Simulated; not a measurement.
Stepwise reaction of `C[SiH2][SiH2][SiH2]F` with hydrogen fluoride, as a gas-phase model of exchange steps in deposition or etching. ΔE in kJ/mol.

Isolated molecules relaxed with PBE0-D4/def2-TZVP; ΔE leaves out vibrations. CCSD(T)/CBS adds triple-zeta CCSD(T) − MP2 to the extrapolated MP2 energy (def2 sets, frozen cores). This one scheme is used for every species. DFT in def2-TZVPP. B3LYP here is the variant with VWN-RPA as its local correlation; programs differ in this. Each species was taken in one conformer, which may not be the lowest.

```csv
step,reaction,PBE-D4,B3LYP-D4,ωB97M-V,CCSD(T)/CBS
1,`C[SiH2][SiH2][SiH2]F` + H–F → `C[SiH2][SiH2]F` + `F[SiH3]`,-92.4,-117.7,-121.4,-115.0
```

(1) Give the row of step 2, `C[SiH2][SiH2]F` + H–F → `C[SiH2]F` + `F[SiH3]`. (Best estimate.)

(2) By hand: ΔE of the 2 steps together at CCSD(T)/CBS.

## Answers

(1) The program gave:
| step | reaction | PBE-D4 | B3LYP-D4 | ωB97M-V | CCSD(T)/CBS |
| --- | --- | --- | --- | --- | --- |
| 2 | `C[SiH2][SiH2]F` + H–F → `C[SiH2]F` + `F[SiH3]` | -120.4 | -145.4 | -151.0 | -144.3 |

(2) (-115.0) + (-144.3) = -259.3 kJ/mol, or -129.7 kJ/mol a step.

In ΔE each step is lower than the one before. All are downhill at CCSD(T)/CBS. PBE-D4 differs from CCSD(T)/CBS by 22.6 to 23.9 kJ/mol a step. Isolated molecules leave out the surface, adducts and barriers. Largest T1 diagnostic: 0.012.

Wall times of runs on species here (2 to 14 atoms): PBE-D4/def2-TZVPP single point (5 runs), 0.2 to 2.4 s each on 2 to 4 threads, plus one NVIDIA H100 GPU for one of the runs; PBE0-D4/def2-TZVP vibrational analysis (4 runs), 1.2 to 95 s each on 2 to 4 threads. They ran on AMD EPYC 7B13 or AMD EPYC 7R13 (where recorded). Some hosts and some GPUs were shared with other jobs. The program was a development build.
